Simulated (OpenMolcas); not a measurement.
Tc4+ with 4 ligands (cyanide (C-bound)) in square-planar coordination (D4h) at 1.9 Å. Ligand basis ANO-RCC-VDZP.

| Item | Value |
| --- | --- |
| Program | OpenMolcas 26.06 |
| Method | CASSCF |
| Basis | ANO-RCC-VTZP [7s6p4d2f1g] |
| Scalar Hamiltonian | DKH2, point nucleus |
| Active space | 3 electrons in 5 orbitals (4d) |
| State averaging | 2S+1 = 4 even, 10 roots; 2S+1 = 2 even, 40 roots |
| Spin-orbit coupling | state interaction with AMFI integrals over the reference wave functions |

Q: What is the spin-free ground state?

A: A state of multiplicity 4, 1-fold in its orbital part; it has the highest spin that d3 allows.

Q: Where is the first state of the same spin?

A: 4E at 829 cm-1 above the ground state.

Q: What are the lowest two levels with spin-orbit coupling?

A: A 2-fold level with g = 2.02, 2.49, 2.49, then a 2-fold level 347.3 cm-1 above it. Their leading multiplicities are 4 (99 %) and 4 (99 %).

Q: What is χT at 300 K, and how does it compare with the textbook value?

A: The lowest level has 2S+1 = 4, for which the spin-only value is χT = S(S+1) / 2 = 1.875 cm3 K/mol (g = 2). The computed 0.841 at 300 K differs by -1.034, through orbital momentum, spin-orbit coupling and any other state in reach.

Spin-orbit coupling mixes the spin-free states strongly: the lowest level takes only 63 % from its leading state, an unlabelled state of the same spin as most of the rest. Without dynamic correlation the repulsion within the d shell is too large (B by tens of per cent), so at a given field states of lower spin stand too high. The least metal-like active orbital is 65 % on the metal (Löwdin) and no ligand orbital is active, so the numbers are rough. With metal d orbitals alone the field can be off either way by tens of per cent. Ligand-to-metal charge-transfer states are missing. With cyanide B can be far above the real value. With no ligand orbital active B as a rule stays too high, so bands that hang on it stand too high and its fall with covalency is understated. No π* orbital is active, which lowers the field, and the bond length is a model value, so 10Dq can be off either way by tens of per cent, and charge-transfer states below the high d-d states are missing. No measured value stands beside these numbers; the geometry was imposed, not optimised, and the real ion may take another.

The OpenMolcas run behind this (9 atoms in its input) took 49 s (wall time) on one thread of Arm Neoverse V2. Command: `OMP_NUM_THREADS=1 MOLCAS_MEM=2457 MOLCAS_PROJECT=a pymolcas a.inp > a.log`. The host was shared with other jobs.
